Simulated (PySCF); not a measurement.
Be(I)(iPr) (C3H7BeI), SMILES C[CH](C)[Be][I].

The structure is a stationary point at B3LYP-D3(BJ)/def2-SVP. The structure was generated by enumeration; whether it is a known compound was not checked. The def2 effective core potentials stand for the cores of I; spin–orbit coupling is left out. One conformer was computed; it need not be the lowest.

Two levels are set side by side: PBE/def2-TZVP (PySCF) and r2SCAN/def2-TZVP (PySCF). Same geometry, gas phase. Differences are taken from unrounded values.

```json
[
 {"quantity": "orbital gap (eV)", "PBE": "5.12"},
 {"quantity": "highest occupied level (eV)", "PBE": "-6.35"},
 {"quantity": "lowest empty level (eV)", "PBE": "-1.23"},
 {"quantity": "dipole moment (D)", "PBE": "0.81"},
 {"quantity": "mean polarisability (bohr³)", "PBE": "87.4"}
]
```

**Question.** These are the PBE values. What does r2SCAN give? (Estimate from the structure and the level; the computed values follow.)

**Answer.** 
```
quantity                     r2SCAN  PBE minus r2SCAN
---------------------------  ------  ----------------
orbital gap (eV)               5.75             -0.63
highest occupied level (eV)   -6.60              0.24
lowest empty level (eV)       -0.85             -0.39
dipole moment (D)              0.92             -0.11
mean polarisability (bohr³)    84.8               2.6
```

Rough cost on one machine, each run with all the roots and properties that it gave: r2SCAN against PBE about 3 times.
